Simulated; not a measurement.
Final energies of [SrCl]+ ([Cl][Sr+]) in kcal/mol relative to the state "singlet", each level at its own relaxed geometry (unnamed code in def2-TZVP with def2 ECPs; correlated levels with the program's default frozen cores; open shells unrestricted; singlets unrestricted at PBE, unrestricted at r2SCAN, unrestricted at B3LYP (VWN5), unrestricted at PBE0, unrestricted at CCSD(T)). These are local relaxations, not a global search.

The multiplicity alone is fixed; the levels may sit in different spatial states of the open shells.

CCSD(T) started from a stationary point reached with PBE0/def2-TZVP with def2 ECPs, and so inherits that basin.

The structure taken as zero, at frozen-core CCSD(T)/def2-TZVP with def2 ECPs:

```xyz
2

Sr    -0.7298    -0.7212    -0.7179
Cl     0.7298     0.7212     0.7179
```
Charge +1, spin multiplicity 1.

```json
[
 {"state": "singlet", "ends at CCSD(T) as": "bonds of the start (C∞v)", "PBE": "0.0", "r2SCAN": "0.0", "B3LYP (VWN5)": "0.0", "PBE0": "0.0", "CCSD(T)": "0.0"},
 {"state": "triplet", "ends at CCSD(T) as": "bonds of the start (C∞v)", "PBE": "95.5", "r2SCAN": "97.8", "B3LYP (VWN5)": "90.0", "PBE0": "94.3", "CCSD(T)": "85.0"}
]
```

Frozen orbitals beyond the core potentials: 5. Spin–orbit coupling is left out, which matters for heavy atoms.
